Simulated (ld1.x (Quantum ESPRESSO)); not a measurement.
Am (Z = 95): what ld1.x (Quantum ESPRESSO) 7.5 does with a changed input

Command:

```bash
ld1.x < Am.in > Am.out
```

Input:

```
&input
   title='Am', zed=95., rel=1, dft='PZ', iswitch=3,
   config='[Rn] 5f7 6d0 7s2 7p0',
   nld=4, rlderiv=4.10, eminld=-6.0, emaxld=5.0, deld=0.02
 /
 &inputp
   pseudotype=3, zval=7.5, lpaw=.true., tm=.true., lloc=-1, rcloc=0.95,
   nlcc=.true., rcore=0.65,
   which_augfun='PSQ', rmatch_augfun=0.80,
   file_pseudopw='Am.UPF', file_wfcaegen='ae.wfc', file_wfcncgen='nc.wfc', file_beta='beta', file_chi='chi', file_wfcusgen='us.wfc'
 /
8
6S  1  0   2.00   0.00  1.75  1.80  0.0
7S  2  0   2.00   0.00  1.75  1.80  0.0
6P  2  1   6.00   0.00  2.45  3.35  0.0
7P  3  1   0.00   0.00  2.45  3.35  0.0
6D  3  2   0.00   0.00  2.85  3.80  0.0
6D  3  2   0.00   2.45  2.85  3.80  0.0
5F  4  3   7.00   0.00  0.85  1.00  0.0
5F  4  3   0.00   3.00  0.85  1.00  0.0
 &test
   configts(1)='5f7 6s2 6p6 6d0 7s2 7p0'
 /
```

This is an input that runs to its end, with one change: valence charge typed as zval=7.5. The unchanged file is no sound one. Note: ghost state, extra bound levels that the all-electron valence spectrum of the same l lacks: d at -74.1 eV (s, p not tested). A true bound ghost makes a file unfit for plane-wave use. Its overlap operator is not positive definite in a basis up to 400 Ry (lowest eigenvalue s -0.02, p -1.55), so the file is unfit for use: the generalised eigenproblem breaks down once the basis is large enough, and its test numbers describe a broken file.

Problem. How does the run end?

Solution. The program refuses the input: "ld1_readin: supplied (  7.50) and calculated ( 17.00) valence charge do not match".

```
Program LD1 v.7.5

 %%%%%%%%%%%%%%%%%%%%%%%%%%%%%%%%%%%%%%%%%%%%%%%%%%%%%%%%%%%%%%%%%%%%%%%%%%%%%%
     Error in routine ld1_readin (1):
     supplied (  7.50) and calculated ( 17.00) valence charge do not match
 %%%%%%%%%%%%%%%%%%%%%%%%%%%%%%%%%%%%%%%%%%%%%%%%%%%%%%%%%%%%%%%%%%%%%%%%%%%%%%

     stopping ...
```
